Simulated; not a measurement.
Reaction (ligand exchange at a Ga–N bond): `[CH3][Ga]([NH2])[Cl]` + HI → `[CH3][Ga]([Cl])[I]` + NH₃

Isolated molecules relaxed with PBE0-D4/def2-TZVP; ΔE leaves out vibrations. CCSD(T)/CBS adds triple-zeta CCSD(T) − MP2 to the extrapolated MP2 energy (def2 sets, frozen cores). This one scheme is used for every species. DFT in def2-TZVPP. B3LYP here is the variant with VWN-RPA as its local correlation; programs differ in this. Elements past krypton have def2 core potentials. For Ga, I outer-core shells are correlated without core-valence functions, which leaves a few kJ/mol of doubt a bond. Scalar relativity is left out up to krypton. Each species was taken in one conformer, which may not be the lowest.

| level | ΔE (kcal/mol) | difference from CCSD(T)/CBS |
| --- | --- | --- |
| r2SCAN-D4 | -21.9 | -0.8 |
| B97M-V | -21.4 | -0.3 |
| B3LYP-D4 | -21.8 | -0.7 |
| r2SCAN0-D4 | -22.7 | -1.6 |
| BHLYP-D4 | -23.1 | -2.0 |
| ωB97M-V | -21.1 | 0.0 |
| B2PLYP | -21.2 | -0.1 |
| revPBE | -22.4 | -1.3 |
| r2SCAN | -21.9 | -0.8 |
| PBE0 | -22.5 | -1.4 |
| r2SCAN0 | -22.6 | -1.5 |
| BHLYP | -21.7 | -0.6 |
| CCSD(T)/def2-TZVPP | -20.3 | 0.8 |
| HF/def2-QZVPP | -22.8 | -1.7 |
| MP2/def2-QZVPP | -22.2 | -1.1 |
| MP2/CBS(def2) | -22.7 | -1.6 |
| CCSD(T)/CBS | -21.1 | 0 |

Largest T1 diagnostic among the species: 0.012.

At CCSD(T), def2-SVP lies +1.6 kcal/mol from the extrapolated value and def2-TZVPP +0.8 kcal/mol. Leaving LDA and LC-ωPBE aside and taking each functional with its dispersion term where it has one, the values, not all of them listed here, spread over 3.4 kcal/mol, from BHLYP-D4 to CAM-B3LYP-D4. LDA lies +2.7 kcal/mol from PBE without D4. In def2-TZVPP, CCSD(T) changes the Hartree–Fock value by +2.8 kcal/mol (the triples alone add −0.1 kcal/mol) and MP2 changes it by +1.3 kcal/mol.

CCSD(T)/CBS has its own doubt, a few kJ/mol and more with outer-core shells, so smaller differences from it don't rank the levels.

Wall-clock times of runs on species here (2 to 9 atoms): PBE0-D4/def2-TZVPP single point (4 runs), 0.35 to 11 s each; CCSD(T)/def2-SVP single point (4 runs), 0.35 to 12 s each; B97M-V/def2-TZVPP single point (4 runs), 0.9 to 23 s each; PBE0-D4/def2-TZVP vibrational analysis (4 runs), 3.6 s to 4.1 min each. They ran on 2 to 4 threads of AMD EPYC 7R13 or Arm Neoverse V2 (where recorded). Some hosts were shared, and the program was a development build.
